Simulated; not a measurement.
Total energies of `CCC(CC(F)(F)C(C)(F)F)S(C)(=O)=O` from the program at PBE-D4/def2-SVP, gas phase (1 Eh = 27.2114 eV = 2625.5 kJ/mol). The reference geometry is relaxed at r2SCAN-D4/def2-SVP.

Cartesian coordinates in Å:
```
C -0.0560 -2.3037 -2.1435
C -0.0118 -0.7954 -2.3643
C 0.1353 -0.0061 -1.0569
C -1.1502 -0.0543 -0.2326
C -1.1025 0.2252 1.2528
F -2.3256 -0.0907 1.7739
F -0.9030 1.5511 1.5190
C -0.0509 -0.5567 2.0697
C -0.2606 -0.5309 3.5552
F -0.0445 -1.8411 1.6057
F 1.1794 -0.0258 1.7675
S 0.5691 1.7402 -1.5198
C 1.5746 2.3863 -0.1825
O -0.6840 2.5107 -1.5769
O 1.4559 1.6719 -2.6932
H 0.8514 -2.6555 -1.6259
H -0.9236 -2.6238 -1.5447
H -0.1166 -2.8292 -3.1085
H -0.9197 -0.4489 -2.8900
H 0.8379 -0.5378 -3.0138
H 1.0092 -0.3837 -0.5016
H -1.8809 0.6530 -0.6598
H -1.5753 -1.0659 -0.3158
H 0.5818 -1.0488 4.0338
H -1.2014 -1.0343 3.8089
H -0.2989 0.5103 3.9023
H 1.0038 2.3986 0.7512
H 2.4855 1.7791 -0.1005
H 1.8214 3.4063 -0.5097
```

```csv
state,geometry,energy (Eh)
charge 0 singlet,reference,-1259.39780
charge 1 doublet,reference,-1259.05554
charge -1 doublet,reference,-1259.31049
charge -1 doublet,relaxed at r2SCAN-D4/def2-SVP,-1259.39355
free C atom (triplet),–,-37.75124
free F atom (doublet),–,-99.53976
free S atom (triplet),–,-397.80063
free O atom (triplet),–,-74.91467
free H atom (doublet),–,-0.49863
```

**Question.** Work out the vertical ionisation energy to the doublet.

**Answer.** E(charge 1 doublet) − E(charge 0 singlet) = -1259.05554 − (-1259.39780) = 0.34226 Eh = 9.31 eV. For comparison, −ε of the highest occupied level is 6.46 eV at this level, 2.85 eV less.

**Question.** Work out the vertical electron affinity, to the doublet.

**Answer.** E(charge 0 singlet) − E(charge -1 doublet) = -1259.39780 − (-1259.31049) = -0.08731 Eh = -2.38 eV; negative, so the extra electron isn't bound. The basis lacks diffuse functions, which makes affinities too small.

**Question.** Give the fundamental gap IE − EA, the Mulliken electronegativity (IE + EA)/2 and the hardness (IE − EA)/2.

**Answer.** From the values in Eh: IE − EA = 0.34226 − (-0.08731) = 0.42957 Eh = 11.69 eV; (IE + EA)/2 = 3.47 eV; (IE − EA)/2 = 5.84 eV. The HOMO–LUMO gap of the same run is 6.97 eV, 4.72 eV smaller than the fundamental gap.

**Question.** How much does the charge -1 doublet relax, and what is the adiabatic electron affinity?

**Answer.** Relaxation: -1259.31049 − (-1259.39355) = 0.08306 Eh = 2.26 eV. Adiabatic electron affinity: -0.00425 Eh = -0.12 eV, without zero-point energy. Bonds change on the way (1 lost, 0 formed), so the relaxed form is another species. 

**Question.** What is the binding energy per atom against free atoms?

**Answer.** Atoms: 8 × (-37.75124) + 4 × (-99.53976) + 1 × (-397.80063) + 2 × (-74.91467) + 14 × (-0.49863) = -1254.77975 Eh. Binding: -1254.77975 − (-1259.39780) = 4.61805 Eh = 125.66 eV, or 4.33 eV for each of 29 atoms (no zero-point energy, no counterpoise term).

At PBE-D4/def2-SVP the highest occupied level of the charge -1 doublet lies above zero (up to 4.16 eV). By energy differences it is unbound by 2.38 eV (vertical, against the charge 0 singlet, at PBE-D4/def2-SVP) and held by the finite basis.

Timing: 4 timed runs behind this (PBE-D4/def2-SVP single point; inputs of 29 atoms) took 9 to 46 s of wall time each, on 4 threads of Arm Neoverse V2. Launch command: `dft run in.yaml --threads 4 --pin off --events-out ev --progress --plain --max-ram 6963MiB`. The hosts were shared with other jobs. The program was a development build.
